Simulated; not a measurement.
## Molecular dynamics of C₂H₁₀OSi

input.yaml

```yaml
crystal:
  periodic: [false, false, false]
  atoms:
    - { symbol: Si, position_ang: [0.0127, 0.8526, 0.3615] }
    - { symbol: C, position_ang: [1.167, -0.8834, 0.9657] }
    - { symbol: O, position_ang: [-0.3836, 0.6996, -1.2191] }
    - { symbol: C, position_ang: [-1.3559, -0.0478, -1.8832] }
    - { symbol: H, position_ang: [0.9491, 1.9087, 0.0805] }
    - { symbol: H, position_ang: [-1.2397, 0.6421, 1.0629] }
    - { symbol: H, position_ang: [0.9652, 0.2197, 1.8146] }
    - { symbol: H, position_ang: [0.6407, 1.0941, 2.1172] }
    - { symbol: H, position_ang: [0.7767, -1.5147, 1.7643] }
    - { symbol: H, position_ang: [2.2417, -0.7402, 1.0791] }
    - { symbol: H, position_ang: [1.066, -1.4925, 0.0625] }
    - { symbol: H, position_ang: [-0.925, -0.9884, -2.2388] }
    - { symbol: H, position_ang: [-1.7145, 0.5261, -2.7408] }
    - { symbol: H, position_ang: [-2.2006, -0.2757, -1.2267] }
magnetization:
  spin_polarized: true
basis:
  gaussian: { orbitals: STO-3G }
hamiltonian:
  xc: r2scanh
  dispersion: d4
md:
  timestep: 0.5
  n_steps: 142
  ensemble: nve
  temperature: 1000.0
  initial_velocities: maxwell_boltzmann
  seed: 385671
```

Command:

```bash
$ dft run input.yaml --threads 1 --pin off --max-ram 2048MiB --backend cpu --events-out ev --progress --plain --runs-dir out
```

It starts from a rough guess of a transition structure, not a stationary point.

Output, in part (step lines, the closing report, with atoms numbered from 0):

```
md step     0: t =     0.00 fs  T =  1000.0 K  F+E_penalty+E_count = -12008.76236105 eV  E_kin = 1.551120 eV  conserved = -12007.21124106 eV  (25 SCF iters)
[... lines left out ...]
Total energy: -12012.03659821 eV, -441.4342029334 hartree
Atom 0 at    -0.080681     0.443483     0.290454 Å, force    -2.479374     4.111796     0.321240 eV/Å
Atom 1 at     0.836209    -1.000816     0.324274 Å, force     2.660293    -6.485140    -1.961611 eV/Å
Atom 2 at    -0.375696     0.923826    -1.421433 Å, force    -0.224924    -0.573467     1.349180 eV/Å
Atom 3 at    -1.205467    -0.144747    -2.020448 Å, force     1.582113    -1.102948     1.027656 eV/Å
Atom 4 at     0.929653     1.244194     1.075589 Å, force    -1.745366     0.541139    -0.961898 eV/Å
Atom 5 at    -1.428708     0.213904     0.977746 Å, force     1.571357     0.510953    -0.670854 eV/Å
Atom 6 at     3.476623     6.692098     9.888742 Å, force     0.708086    -1.648749    -0.846721 eV/Å
Atom 7 at     3.230499     7.265186    10.183043 Å, force    -0.708104     1.648746     0.846716 eV/Å
Atom 8 at     1.931799    -0.902352     0.229442 Å, force    -0.399672     0.484121     1.330249 eV/Å
Atom 9 at     0.729117    -1.587250    -0.619308 Å, force    -0.790988     0.128643     0.654247 eV/Å
Atom 10 at     0.530838    -1.718490     1.117380 Å, force     0.767539     0.624156    -0.330848 eV/Å
Atom 11 at    -0.868202    -1.190937    -1.758861 Å, force     0.081740     0.739912    -0.203515 eV/Å
Atom 12 at    -1.084346    -0.071951    -3.098828 Å, force    -0.241436     0.292369    -0.679580 eV/Å
Atom 13 at    -2.262256    -0.170993    -1.750788 Å, force    -0.781264     0.728470     0.125739 eV/Å
Dipole moment:    -0.064613    -0.175259     0.094662 e Å
```

The steps, from the saved trajectory:

| time (fs) | T (K) | potential energy less start (eV) | conserved less start (meV/atom) |
| --- | --- | --- | --- |
| 0 | 1000 | 0.000 | 0.00 |
| 2 | 1076 | -0.120 | -0.10 |
| 4 | 1088 | -0.122 | 1.03 |
| 6 | 1822 | -1.277 | -0.14 |
| 8 | 2343 | -2.081 | 0.21 |
| 10 | 2857 | -2.882 | -0.14 |
| 12 | 3254 | -3.509 | -0.92 |
| 14 | 3007 | -3.108 | 0.41 |
| 16 | 3091 | -3.254 | -0.82 |
| 18 | 3048 | -3.183 | -0.46 |
| 20 | 3071 | -3.211 | 0.05 |
| 22 | 2945 | -3.020 | -0.18 |
| 24 | 2841 | -2.845 | 0.79 |
| 26 | 2985 | -3.081 | -0.14 |
| 28 | 2799 | -2.786 | 0.33 |
| 30 | 2898 | -2.939 | 0.35 |
| 32 | 3166 | -3.367 | -0.60 |
| 34 | 3039 | -3.159 | 0.28 |
| 36 | 3239 | -3.482 | -0.68 |
| 38 | 3458 | -3.828 | -1.12 |
| 40 | 3051 | -3.177 | 0.31 |
| 42 | 2839 | -2.858 | -0.37 |
| 44 | 2669 | -2.583 | 0.46 |
| 46 | 2756 | -2.726 | -0.13 |
| 48 | 2454 | -2.252 | 0.27 |
| 50 | 2518 | -2.344 | 0.76 |
| 52 | 2889 | -2.937 | -0.49 |
| 54 | 2730 | -2.677 | 0.47 |
| 56 | 3053 | -3.192 | -0.57 |
| 58 | 3326 | -3.620 | -0.90 |
| 60 | 3167 | -3.360 | 0.11 |
| 62 | 3032 | -3.159 | -0.53 |
| 64 | 2895 | -2.942 | -0.23 |
| 66 | 2813 | -2.810 | 0.19 |
| 68 | 2759 | -2.729 | 0.03 |
| 70 | 2796 | -2.771 | 1.02 |

The run went to its last step. The conserved energy stayed within 1.2 meV per atom of its start (net change -0.96 meV per atom), so the integration is sound. The kinetic energy rose, since the run started high on the potential surface and went downhill. It ends in pieces (C2H8OSi + H2), so much of that is their flight and rotation, not heat. A run of 0.071 ps of so small a system gives no equilibrium averages. The orbitals were unrestricted but ended closed-shell. Limits of this set-up: minimal basis.

The planned step would form Si1–H8, C2–H7 and break Si1–C2, H7–H8. These pairs go: Si1–H8 1.88 → 12.46 Å, C2–H7 1.41 → 12.56 Å, Si1–C2 2.17 → 1.71 Å, H7–H8 0.98 → 0.69 Å. In the last frame they stand as before the step (other bonds may differ from the relaxed reactants and products). It ends as C2H8OSi + H2. Pairs count as bonded within 1.25 times the sum of covalent radii (0.12 Å more for H–H).

Last frame:

```xyz
14
Properties=species:S:1:pos:R:3
Si -0.081 0.444 0.290
C 0.836 -1.001 0.324
O -0.376 0.924 -1.421
C -1.206 -0.145 -2.020
H 0.930 1.244 1.076
H -1.429 0.214 0.978
H 3.477 6.692 9.889
H 3.231 7.265 10.183
H 1.932 -0.902 0.229
H 0.729 -1.587 -0.619
H 0.531 -1.718 1.117
H -0.868 -1.191 -1.759
H -1.084 -0.072 -3.099
H -2.262 -0.171 -1.751
```

The run took 13 min on 1 thread of Intel(R) Xeon(R) Platinum 8259CL CPU @ 2.50GHz (Skylake/Cascade Lake), with other jobs on the host, peak memory 0.21 GiB.
